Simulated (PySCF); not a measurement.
# Diatomics of S with the sixth-period p block

PBE with triple-zeta basis sets in PySCF, for the lowest determinant that a PBE0 search found; no spin–orbit coupling. De refers to high-spin ground-configuration atoms. A positive dipole means M(−)S(+).

```
 M         basis  state (unpaired electrons)  Re (Å)  ωe (cm⁻¹)  De (eV)  μ (D)
Tl  x2c-TZVPPall               doublet (π ↑)   2.599        260     3.23  -3.39
Pb    def2-TZVPP      singlet (closed shell)   2.313        425     5.02  -3.88
Bi    def2-TZVPP               doublet (π ↑)   2.322        429     3.70  -2.93
At  x2c-TZVPPall               doublet (π ↑)   2.412        371     2.68  -1.84
```

The shortest bond is that of PbS (2.313 Å), the longest that of TlS (2.599 Å). PbS is bound most strongly (5.02 eV) and AtS least (2.68 eV).

The rows differ in basis set, which adds steps of its own.

Relativity is treated differently too: Tl spin-free X2C; Pb scalar-relativistic core potentials; Bi scalar-relativistic core potentials; At spin-free X2C.

The state changes along the series, so neighbouring rows are not always alike in their bonding.

Spin–orbit coupling is left out, which matters for elements this heavy, above all for dissociation energies. States were picked by a PBE0 search and need not be the measured ground states.
